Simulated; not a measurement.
The numbers below are computed, except where a source is named.
How relativity changes the ionisation of neutral californium ([Rn] 5f10 7s2) to Cf+ ([Rn] 5f10 7s1). Spin-unpolarised spherical Kohn-Sham, PBE, point nucleus unless stated (finite: rms radius 5.8435 fm), a radial shooting solver on a logarithmic mesh with Libxc functionals. A level marked "c x" has the speed of light scaled by that factor and shares open shells by 2j + 1; other Dirac levels either fill j = l - 1/2 first or share by 2j + 1.

| level | E(Cf) (hartree) | E(Cf+) (hartree) | IE (eV) | HOMO | <r> HOMO (bohr) |
|---|---|---|---|---|---|
| non-rel. | -29822.0438 | -29821.8421 | 5.489 | 7s | 4.686 |
| scalar-rel. | -32945.7468 | -32945.5045 | 6.593 | 7s | 3.939 |
| scalar-rel., finite nucleus | -32912.9520 | -32912.7102 | 6.580 | 7s | 3.946 |
| Dirac, 2j+1 shares | -33109.1706 | -33108.9275 | 6.616 | 5f7/2 | 1.236 |
| Dirac, low j first | -33109.2719 | -33109.0291 | 6.606 | 5f7/2 | 1.242 |
| Dirac, 2j+1 shares, finite nucleus | -33075.5504 | -33075.3078 | 6.602 | 5f7/2 | 1.235 |
| Dirac, c x 1.25 | -31674.8185 | -31674.5967 | 6.037 | 7s1/2 | 4.267 |
| Dirac, c x 2 | -30469.7081 | -30469.5000 | 5.661 | 7s1/2 | 4.542 |
| Dirac, c x 10 | -29846.4658 | -29846.2639 | 5.495 | 7s1/2 | 4.681 |

NIST Atomic Spectra Database: 6.282 eV (measured). The relativistic part of the total energy of Cf is -3254 hartree (Dirac, 2j+1 shares, finite nucleus), 11 % of the non-relativistic value. Spin polarisation and multiplet splitting of open shells are left out at every level.

Beside tabulated values, note that relativity, absent from the non-relativistic runs, is large for the heavy elements, and spin-unpolarised runs miss the spin-polarisation part of the exchange energy of open shells, and scalar-relativistic runs lack spin-orbit coupling.

Run times: 18 timed runs behind this took 0.16 to 0.28 s of wall time each (median 0.24 s), on one thread (processor not recorded).
